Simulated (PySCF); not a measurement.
Isomers of C6H10O2Si.

All values: PBE0/pcSseg-1 (PySCF) at GFN2-xTB geometries, gas phase, one conformer each.

Question: Rank by LUMO energy, highest first.
A. `[CH3:1][CH2:2][C@@H:3]([SiH3:4])[C:5](=[C:6]=[O:7])[CH:8]=[O:9]` with C1–C2–C3–Si4 159°, C2–C3–C5–C6 24°, C3–C5–C8–O9 7°
B. `[CH3:1][C:2](=[O:3])[C@@H:4]1[CH2:5][C@@:6]1([SiH3:7])[CH:8]=[O:9]` with C1–C2–C4–C5 -129°, C5–C6–C8–O9 46°
C. `[CH2:1]=[C:2]1[O:3][SiH2:4][CH2:5][CH:6]=[CH:7][C@@H:8]1[OH:9]` with C7–C8–O9–H 43°, C1–C2–O3–Si4 -174°, C2–O3–Si4–C5 -52°, O3–Si4–C5–C6 7°, Si4–C5–C6–C7 37°
D. `[CH2:1]=[C:2]([CH:3]=[O:4])[C@@H:5]1[SiH2:6][C@@H:7]1[O:8][CH3:9]` with C1–C2–C3–O4 157°, C1–C2–C5–Si6 -153°, Si6–C7–O8–C9 64°
E. `[CH2:1]=[CH:2][C@@:3]1([C:4](=[O:5])[OH:6])[SiH2:7][C@H:8]1[CH3:9]` with C1–C2–C3–C4 -56°, C2–C3–C4–O5 -175°, C3–C4–O6–H 179°
F. `[CH3:1][C:2]#[C:3][Si:4]([OH:5])([OH:6])[CH:7]1[CH2:8][CH2:9]1` with C3–Si4–O5–H -60°, C3–Si4–O6–H -87°, C3–Si4–C7–C8 131°

Answer: F (0.32 eV), C (-0.44 eV), E (-0.73 eV), B (-1.30 eV), D (-1.80 eV), A (-1.98 eV).

Question: Rank by dipole moment, lowest first.
A. `[CH3:1][C:2](=[O:3])[O:4][SiH:5]1[CH2:6][CH:7]=[CH:8][CH2:9]1` with C1–C2–O4–Si5 178°, C2–O4–Si5–C6 174°
B. `[CH3:1][C:2](=[O:3])[C@@H:4]1[CH2:5][C@@:6]1([SiH3:7])[CH:8]=[O:9]` with C1–C2–C4–C5 -129°, C5–C6–C8–O9 46°
C. `[CH3:1][CH2:2][O:3][SiH2:4][CH2:5][C:6]#[C:7][CH:8]=[O:9]` with C1–C2–O3–Si4 -160°, C2–O3–Si4–C5 60°, O3–Si4–C5–C6 -62°
D. `[CH3:1][C:2]#[C:3][Si:4]([OH:5])([OH:6])[CH:7]1[CH2:8][CH2:9]1` with C3–Si4–O5–H -60°, C3–Si4–O6–H -87°, C3–Si4–C7–C8 131°
E. `[CH2:1]=[C:2]([CH:3]=[O:4])[C@@H:5]1[SiH2:6][C@@H:7]1[O:8][CH3:9]` with C1–C2–C3–O4 157°, C1–C2–C5–Si6 -153°, Si6–C7–O8–C9 64°
F. `[CH3:1][O:2][c:3]1[cH:4][cH:5][c:6]([SiH2:7][CH3:8])[o:9]1` with C1–O2–C3–C4 178°, C5–C6–Si7–C8 -19°

Answer: F (0.62 D), E (1.44 D), A (1.85 D), D (2.28 D), B (2.51 D), C (3.02 D).

Question: Rank by the lowest IAO charge on any atom, highest value first.
A. `[CH3:1][C:2](=[O:3])[O:4][SiH:5]1[CH2:6][CH:7]=[CH:8][CH2:9]1` with C1–C2–O4–Si5 178°, C2–O4–Si5–C6 174°
B. `[CH3:1][C:2]#[C:3][SiH:4]1[O:5][CH2:6][CH2:7][CH2:8][O:9]1` with C3–Si4–O5–C6 133°, Si4–O5–C6–C7 -39°, O5–C6–C7–C8 61°, C6–C7–C8–O9 -60°
C. `[CH3:1][C:2]#[C:3][Si:4]([OH:5])([OH:6])[CH:7]1[CH2:8][CH2:9]1` with C3–Si4–O5–H -60°, C3–Si4–O6–H -87°, C3–Si4–C7–C8 131°
D. `[CH3:1][CH2:2][C@@H:3]([SiH3:4])[C:5](=[C:6]=[O:7])[CH:8]=[O:9]` with C1–C2–C3–Si4 159°, C2–C3–C5–C6 24°, C3–C5–C8–O9 7°
E. `[CH2:1]=[C:2]([CH:3]=[O:4])[C@@H:5]1[SiH2:6][C@@H:7]1[O:8][CH3:9]` with C1–C2–C3–O4 157°, C1–C2–C5–Si6 -153°, Si6–C7–O8–C9 64°
F. `[CH3:1][SiH:2]([CH3:3])/[CH:4]=[CH:5]/[C:6](=[O:7])[CH:8]=[O:9]` with C1–Si2–C4–C5 -121°, C4–C5–C6–O7 0°, C5–C6–C8–O9 0°

Answer: E (-0.399 e), D (-0.418 e), A (-0.583 e), B (-0.651 e), F (-0.719 e), C (-0.793 e).

All values together:

```
                         SMILES  μ (D)  HOMO (eV)  LUMO (eV)  lowest IAO charge (e)  highest IAO charge (e)  lowest Hirshfeld charge (e)  highest Hirshfeld charge (e)
            CC#C[Si](O)(O)C1CC1   2.28      -7.55       0.32             -0.793 (O)             +1.459 (Si)                   -0.308 (O)                   +0.487 (Si)
 C=C(C=O)[C@@H]1[SiH2][C@@H]1OC   1.44      -6.47      -1.80             -0.399 (O)             +0.611 (Si)                   -0.166 (O)                   +0.270 (Si)
         C[SiH](C)/C=C/C(=O)C=O   2.29      -7.39      -3.08             -0.719 (C)             +0.930 (Si)                 -0.212 (C/O)                   +0.389 (Si)
             CCC1=CO[SiH2]C=CO1   0.98      -6.21      -0.24             -0.594 (O)             +1.020 (Si)                   -0.208 (O)                   +0.396 (Si)
               CC#C[SiH]1OCCCO1   1.39      -7.70       0.29             -0.651 (O)             +1.338 (Si)                   -0.235 (O)                   +0.467 (Si)
 C=C[C@@]1(C(=O)O)[SiH2][C@H]1C   1.43      -6.42      -0.73             -0.518 (O)             +0.662 (Si)                   -0.282 (O)                   +0.321 (Si)
             COc1ccc([SiH2]C)o1   0.62      -5.87       0.25             -0.718 (C)             +0.778 (Si)                   -0.209 (C)                   +0.333 (Si)
     CC[C@@H]([SiH3])C(=C=O)C=O   2.55      -7.46      -1.98             -0.418 (C)             +0.627 (Si)                   -0.173 (O)                   +0.276 (Si)
        C=C1O[SiH2]CC=C[C@@H]1O   3.19      -6.65      -0.44             -0.577 (C)             +1.003 (Si)                   -0.187 (O)                   +0.378 (Si)
CC(=O)[C@@H]1C[C@@]1([SiH3])C=O   2.51      -7.56      -1.30             -0.470 (C)             +0.625 (Si)                   -0.226 (O)                   +0.277 (Si)
            CC(=O)O[SiH]1CC=CC1   1.85      -7.14       0.09             -0.583 (O)             +1.115 (Si)                   -0.254 (O)                   +0.430 (Si)
               CCO[SiH2]CC#CC=O   3.02      -7.72      -1.75             -0.643 (O)             +1.043 (Si)                   -0.229 (O)                   +0.421 (Si)
```

Conformers: `[CH3:1][C:2]#[C:3][Si:4]([OH:5])([OH:6])[CH:7]1[CH2:8][CH2:9]1` with C3–Si4–O5–H -60°, C3–Si4–O6–H -87°, C3–Si4–C7–C8 131°; `[CH2:1]=[C:2]([CH:3]=[O:4])[C@@H:5]1[SiH2:6][C@@H:7]1[O:8][CH3:9]` with C1–C2–C3–O4 157°, C1–C2–C5–Si6 -153°, Si6–C7–O8–C9 64°; `[CH3:1][SiH:2]([CH3:3])/[CH:4]=[CH:5]/[C:6](=[O:7])[CH:8]=[O:9]` with C1–Si2–C4–C5 -121°, C4–C5–C6–O7 0°, C5–C6–C8–O9 0°; `[CH3:1][CH2:2][C:3]1=[CH:4][O:5][SiH2:6][CH:7]=[CH:8][O:9]1` with C1–C2–C3–C4 -99°; `[CH3:1][C:2]#[C:3][SiH:4]1[O:5][CH2:6][CH2:7][CH2:8][O:9]1` with C3–Si4–O5–C6 133°, Si4–O5–C6–C7 -39°, O5–C6–C7–C8 61°, C6–C7–C8–O9 -60°; `[CH2:1]=[CH:2][C@@:3]1([C:4](=[O:5])[OH:6])[SiH2:7][C@H:8]1[CH3:9]` with C1–C2–C3–C4 -56°, C2–C3–C4–O5 -175°, C3–C4–O6–H 179°; `[CH3:1][O:2][c:3]1[cH:4][cH:5][c:6]([SiH2:7][CH3:8])[o:9]1` with C1–O2–C3–C4 178°, C5–C6–Si7–C8 -19°; `[CH3:1][CH2:2][C@@H:3]([SiH3:4])[C:5](=[C:6]=[O:7])[CH:8]=[O:9]` with C1–C2–C3–Si4 159°, C2–C3–C5–C6 24°, C3–C5–C8–O9 7°; `[CH2:1]=[C:2]1[O:3][SiH2:4][CH2:5][CH:6]=[CH:7][C@@H:8]1[OH:9]` with C7–C8–O9–H 43°, C1–C2–O3–Si4 -174°, C2–O3–Si4–C5 -52°, O3–Si4–C5–C6 7°, Si4–C5–C6–C7 37°; `[CH3:1][C:2](=[O:3])[C@@H:4]1[CH2:5][C@@:6]1([SiH3:7])[CH:8]=[O:9]` with C1–C2–C4–C5 -129°, C5–C6–C8–O9 46°; `[CH3:1][C:2](=[O:3])[O:4][SiH:5]1[CH2:6][CH:7]=[CH:8][CH2:9]1` with C1–C2–O4–Si5 178°, C2–O4–Si5–C6 174°; `[CH3:1][CH2:2][O:3][SiH2:4][CH2:5][C:6]#[C:7][CH:8]=[O:9]` with C1–C2–O3–Si4 -160°, C2–O3–Si4–C5 60°, O3–Si4–C5–C6 -62°.

Timing: 12 timed runs behind this (PBE0/pcSseg-1 NMR shielding; inputs of 19 atoms) needed 20 s to 2.8 min of wall time each (median 61 s), on one thread of various AMD EPYC, Arm Neoverse and Intel Xeon processors. The hosts were shared with other jobs.
